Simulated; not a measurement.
Values are calculated unless marked as measured or tabulated.
Valence configurations of Fm3+ (all share [Rn]). Level of theory: Dirac Kohn-Sham, BLYP, spin-unpolarised, spherical densities, finite nucleus; open shells are shared between the two j in proportion to 2j + 1; Fermi nuclear charge, rms radius 5.89 fm (estimated from 0.836 A^(1/3) + 0.57 fm) (a radial shooting solver on a logarithmic mesh with Libxc functionals). Energies are relative to 5f11; eigenvalues in eV.

valence          E (eV)  e(5f5/2)  e(5f7/2)  e(6d3/2)  e(6d5/2)  e(7p1/2)
5f11              0.000   -35.493   -33.407         -         -         -
5f9 7s2          28.936   -49.549   -47.246         -         -         -
5f10 7s1         11.903   -42.331   -40.137         -         -         -
5f10 6d1         12.304   -40.364   -38.177   -25.935   -24.690         -
5f9 7p2          45.461   -52.463   -50.154         -         -   -23.919
5f10.5 6d0.5      5.751   -37.908   -35.772   -25.096   -23.922         -
5f9.5 7s1 7p0.5  23.673   -46.642   -44.393         -         -   -22.117
5f10 7p1         19.491   -43.819   -41.622         -         -   -21.807
5f9 6d2          27.913   -45.373   -43.084   -27.580   -26.191         -
5f9 7s1 7p1      37.116   -51.021   -48.715         -         -   -23.188

NIST lists [Rn] 5f11 as the ground configuration; this level of theory agrees among the configurations tried. The energies are those of spherical spin-averaged densities, not of single terms.

Time and hardware: 10 timed runs behind this needed 0.19 to 0.21 s of wall time each (median 0.2 s), on one thread (processor not recorded).
